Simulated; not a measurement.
A set of 12 reactions (redistribution), with CCSD(T)/CBS values in kJ/mol:

```
                                                                                       reaction      ΔE
                                                    `CB(O)Br` + `CB(N)S` → `CB(N)Br` + `CB(O)S`    -2.6
                      `[NH2][AlH][Cl]` + `CS[SiH2]O[SiH3]` → `C[S][AlH][Cl]` + `N[SiH2]O[SiH3]`    -7.4
                                    `CB(O)SCO` + `B[SiH2][SiH3]` → `CB(O)[SiH2][SiH3]` + `BSCO`   -31.2
                        `FC[Se][SiH3]` + `C[CH2][Zn][CH3]` → `CC[Se][SiH3]` + `[CH3][Zn][CH2]F`     2.3
                                       `[OH][Al]([OH])[F]` + `BOB` → `B[O][Al]([OH])[F]` + `BO`   -29.1
    `[SiH3][SiH2][BH][GeH3]` + `O[SiH2]O[SiH2]F` → `F[SiH2]O[SiH2][SiH3]` + `O[SiH2][BH][GeH3]`    48.6
                                  `CNB(F)[SiH2]Cl` + `CN[SiH3]` → `CN[SiH2]Cl` + `CNB(F)[SiH3]`   -13.0
                        `CC[SiH]([SiH3])Cl` + `BOCO[SiH3]` → `BO[SiH]([SiH3])Cl` + `CCCO[SiH3]`  -113.6
                    `CNB(F)[SiH2]Cl` + `[SiH3][S][GeH3]` → `Cl[SiH2][S][GeH3]` + `CNB(F)[SiH3]`     7.8
                  `[SiH3][SiH2][BH][GeH3]` + `O=CB(O)O` → `O[SiH2][BH][GeH3]` + `O=CB(O)[SiH3]`    89.7
`CC(C)[NH][In]([Cl])[Cl]` + `[OH][Al]([F])[F]` → `[OH][In]([Cl])[Cl]` + `CC(C)[NH][Al]([F])[F]`    39.9
                  `[CH3][SnH2][SiH3]` + `CO[CH2][AlH2]` → `[CH3][SnH2][CH2][AlH2]` + `CO[SiH3]`  -163.9
```

Isolated molecules relaxed with PBE0-D4/def2-TZVP; ΔE leaves out vibrations. CCSD(T)/CBS adds triple-zeta CCSD(T) − MP2 to the extrapolated MP2 energy (def2 sets, frozen cores). This one scheme is used for every species. Functionals use def2-TZVPP. B3LYP here is the variant with VWN-RPA as its local correlation; programs differ in this. def2 core potentials past Kr. For Br, Ge, In, Se, Sn outer-core shells are correlated without core-valence functions, which leaves a few kJ/mol of doubt a bond. Scalar relativity is left out up to krypton. One conformer a species, not always the lowest.

Q: Give the mean, mean absolute and largest difference (level minus CCSD(T)/CBS, kJ/mol) for: PBE-D4, r2SCAN-D4, B3LYP-D4, ωB97X-V, PBE, r2SCAN, PBE0, B3LYP, MP2/def2-TZVPP, CCSD/def2-TZVPP, CCSD(T)/def2-TZVPP, MP2/def2-QZVPP, SCS-MP2/def2-QZVPP, HF/CBS(def2). (Estimate.)

A: Computed: 
| level | mean | mean absolute | largest |
| --- | --- | --- | --- |
| PBE-D4 | 3.5 | 8.1 | 31.3 |
| r2SCAN-D4 | 1.6 | 4.4 | 12.4 |
| B3LYP-D4 | 0.8 | 4.0 | 15.9 |
| ωB97X-V | 0.5 | 3.3 | 14.9 |
| PBE | 2.7 | 8.1 | 33.4 |
| r2SCAN | 1.4 | 4.4 | 12.9 |
| PBE0 | 2.0 | 6.1 | 25.1 |
| B3LYP | -0.5 | 4.6 | 19.4 |
| MP2/def2-TZVPP | 0.2 | 2.1 | -9.8 |
| CCSD/def2-TZVPP | -0.1 | 1.2 | 3.6 |
| CCSD(T)/def2-TZVPP | 0.5 | 1.3 | 3.5 |
| MP2/def2-QZVPP | -0.2 | 2.4 | -12.5 |
| SCS-MP2/def2-QZVPP | -1.4 | 2.1 | -8.7 |
| HF/CBS(def2) | -3.6 | 6.1 | -15.6 |

The largest T1 diagnostic in the set is 0.016, for `O=CB(O)[SiH3]` (customary mark 0.02).

CCSD(T)/CBS is a level of theory with its own doubt, and the functionals carry their triple-zeta basis error, so these figures describe this set and don't rank the functionals.

Wall-clock times of runs on species here (5 to 15 atoms): PBE-D4/def2-TZVPP single point (44 runs), 0.75 to 12 s each on 2 to 4 threads, plus one NVIDIA H100 GPU for 5 of the runs; r2SCAN-D4/def2-TZVPP single point (44 runs), 1.5 to 15 s each on 2 to 4 threads, plus one NVIDIA H100 GPU for 5 of the runs; wB97X-V/def2-TZVPP single point (44 runs), 2.1 to 20 s each on 2 to 4 threads, plus one NVIDIA H100 GPU for 5 of the runs; MP2/def2-QZVPP single point (40 runs), 4.4 to 48 s each on 2 to 4 threads, plus one NVIDIA H100 GPU for 5 of the runs; CCSD(T)/def2-QZVPP single point (2 runs), 37 to 71 s each on 2 to 4 threads; PBE0-D4/def2-TZVP vibrational analysis (30 runs), 13 s to 3.3 min each on 2 to 4 threads, plus one NVIDIA H100 GPU for 2 of the runs. They ran on various AMD EPYC, Arm Neoverse and Intel Xeon processors (where recorded). Some hosts and some GPUs were shared, and the program was a development build.
